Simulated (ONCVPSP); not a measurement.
## Th: one change to an ONCV potential, before and after

- Element: Th
- Generator: ONCVPSP 4.0.1
- Type: optimised norm-conserving Vanderbilt (ONCV)
- Functional: PBE
- Relativity: scalar-relativistic
- Frozen core: [Xe] 4f14 5d10
- Valence charge: 12
- Reference configuration: 6s2 6p6 6d2 7s2
- Partial waves: 6s+7s: rc 2.95 bohr, ncon 3, nbas 8, qcut 3.9 1/bohr, 2 projectors; 6p: rc 2.40 bohr, ncon 4, nbas 8, qcut 6.2 1/bohr, 2 projectors, debl 2.9 Ha; 6d: rc 4.00 bohr, ncon 3, nbas 7, qcut 3.5 1/bohr, 2 projectors, debl 2.1 Ha; f scattering state at 0.26 Ha: rc 4.00 bohr, ncon 5, nbas 8, qcut 2.9 1/bohr, 1 projector
- Local potential: polynomial inside 2.35 bohr (lpopt 2, dvloc0 0 Ha)
- Core correction: Teter function, fcfact 2, rcfact 1.75

In the f channel the program set the typed energies aside and used -0.140 Ha.

Change: all radii but the core radius scaled by about 1.31 (s 3.86, p 3.14, d 5.22, f 5.22 bohr); local potential polynomial inside 3.06 bohr (lpopt 2, dvloc0 0 Ha).

Cutoffs: the cutoffs (Ha) at which the residual kinetic energy of the hardest occupied pseudo-wave falls to 1 and 0.1 mHa per electron; they do not see the model core or the augmentation charge, which bear on the density cutoff. Errors are all-electron minus pseudo energies relative to the spin-unpolarised reference configuration.

**Question.** What does the change do?

**Answer.** The potential gets softer (12 Ha and 14 Ha → 9.5 Ha and 12 Ha); the bound ghost in d disappears; of the 4 tests that both files solve, the error grows in 1 and shrinks in 3 by more than 15 % and 0.3 meV (median size 33.7 → 32.2 meV). A larger radius leaves more room for a smooth pseudo-wave, so fewer plane waves are needed.

```tsv
quantity	base	changed
cutoff, loose	12 Ha	9.5 Ha
cutoff, tight	14 Ha	12 Ha
loose cutoff by channel	s 3.0 Ha, p 12 Ha, d 3.9 Ha	s 3.4 Ha, p 9.5 Ha, d 3.4 Ha
bound ghosts	d	none
GHOST(+) flags under 300 eV	none	p at 71.4 eV
error for 6s2 6p6 6d2 7s1, meV [ΔE 6.89 eV]	-9.4	+3.7
error for 6s2 6p6 6d2 7s0, meV [ΔE 19.07 eV]	-58	-23
error for 6s2 6p6 6d1 7s0, meV [ΔE 37.89 eV]	-85	+42
error for 6s2 6p6 6d2 7s1 7p1, meV [ΔE 3.26 eV]	-5.6	+59
rms error of d²Exc/dni dnj with the model core, mHa	1.82	2.07
```

 A true bound ghost makes a file unfit for plane-wave use even where its test errors are small: the radial tests pick states by their node count and pass the ghost by.

Cost: of two timed runs behind this, the shorter took 6.2 s of wall time and the longer 8.6 s, on one thread (processor not recorded).
